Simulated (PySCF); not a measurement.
Compound: C2H10BP.
Z-matrix (Å and degrees, PBE0-D3(BJ)/def2-SVP geometry), rows numbered from 1:
```
B 
P   1  1.9061
C   2  1.8211  1  114.57
C   2  1.8213  1  114.70  3   122.04
H   1  1.2271  2  102.56  3   -61.17
H   1  1.2226  2  105.71  3    57.87
H   1  1.2223  2  105.85  3   179.61
H   2  1.4188  1  115.94  3  -118.95
H   3  1.0990  2  112.24  1   178.74
H   3  1.0991  2  108.84  1   -59.69
H   3  1.0998  2  108.28  1    57.59
H   4  1.0998  2  108.29  1   -57.52
H   4  1.0991  2  108.81  1    59.74
H   4  1.0990  2  112.25  1  -178.71
```

Computed with PySCF at B3LYP/def2-SVPD, non-relativistic, on one gas-phase PBE0-D3(BJ)/def2-SVP geometry that isn't relaxed in the solvent. The solvent is an IEF-PCM continuum (Bondi radii, 1.10 Å for H, scaled by 1.2). Only the electrostatic response of the medium enters.

Gas phase at B3LYP/def2-SVPD: HOMO -7.94 eV, LUMO -0.06 eV, dipole 5.00 D.

Task: What does the continuum do to the energy, the frontier levels and the dipole at B3LYP/def2-SVPD in chloroform?

Result: 
```tsv
solvent	ε	E(solvent) − E(gas) (kJ/mol)	polarisation term (kJ/mol)	distortion of the solute (kJ/mol)	HOMO (eV)	LUMO (eV)	dipole (D)
chloroform	4.711	-23.05	-27.32	4.27	-8.07	0.30	6.19
```

The polarisation term is half the interaction of the solute with the surface charges that it induces; the rest is the cost of distorting the solute's density. The sum is the electrostatic part of solvation alone. The atom shares or the degeneracy of the HOMO differ from the gas phase in chloroform, so that column needn't follow one orbital.

Task: Which radius a makes the point-dipole formula ΔE = −[(ε − 1)/(2ε + 1)]·μ²/a³ give the value in chloroform, with the gas-phase dipole?

Result: μ = 1.968 au and |ΔE| = 0.00878 Eh give a = 2.86 Å; the farthest nucleus lies 2.60 Å from the centroid of the nuclei. The formula assumes a rigid point dipole at the centre of a sphere.

Task: How does the static polarisability (B3LYP/def2-SVPD, frozen core, with the continuum's full static response) change?

Result: 
```json
{"medium": "gas", "isotropic (au)": "71.6", "principal values (au)": "63.3, 72.4, 79.2", "⟨r²⟩ of the electrons (bohr²)": "477.5"}
{"medium": "chloroform", "isotropic (au)": "89.3", "principal values (au)": "80.9, 89.9, 97.0", "⟨r²⟩ of the electrons (bohr²)": "478.5"}
```

The isotropic value in chloroform is 1.25 times the gas-phase one; no cavity-field correction is applied. ⟨r²⟩ is taken about the centre of nuclear charge.

Cost: of two timed runs behind this (TDDFT B3LYP/def2-SVPD; inputs of 14 atoms), the shorter needed 16 s of wall time and the longer 18 s, on one thread (processor not recorded).
